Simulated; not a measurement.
## MP2, SCS-MP2 and SOS-MP2 from spin components

System: allene (C3H4), singlet, geometry from GFN2-xTB. Level: MP2/pcseg-0. Sums are taken with unrounded values, so a last digit can differ.

The program was given this input:
Input:
```yaml
crystal:
  periodic: [false, false, false]
  atoms:
    - {symbol: C, position_ang: [-0.00000000, -0.00000000, 0.00000000]}
    - {symbol: C, position_ang: [-0.02428489, -0.00797595, 1.29323327]}
    - {symbol: C, position_ang: [0.02428489, 0.00797595, -1.29323327]}
    - {symbol: H, position_ang: [-0.02279966, 0.90521058, 1.86629685]}
    - {symbol: H, position_ang: [-0.04707169, -0.92815861, 1.85453385]}
    - {symbol: H, position_ang: [0.95147753, -0.00077006, -1.84327965]}
    - {symbol: H, position_ang: [-0.88160618, 0.02371808, -1.87755105]}
basis:
  gaussian:
    orbitals: pcseg-0.json
magnetization: {spin_polarized: false}
correlation: {method: mp2}
```
The basis file holds pcseg-0 in the JSON format of the Basis Set Exchange.

It gave an SCF energy of -115.548602 Eh, a same-spin correlation energy of -0.059335 Eh and an opposite-spin one of -0.201743 Eh.

Problem. Work out the MP2, SCS-MP2 (6/5 and 1/3) and SOS-MP2 (1.3 and 0) correlation and total energies.

Solution. MP2: -0.201743 + (-0.059335) = -0.261078 Eh, total -115.809681 Eh, as the program printed. SCS-MP2: 1.2 × (-0.201743) + (-0.059335)/3 = -0.261870 Eh, total -115.810473 Eh. SOS-MP2: 1.3 × (-0.201743) = -0.262266 Eh, total -115.810869 Eh. Opposite spins carry 77 % of the MP2 correlation; same-spin pairs are already kept apart by exchange.
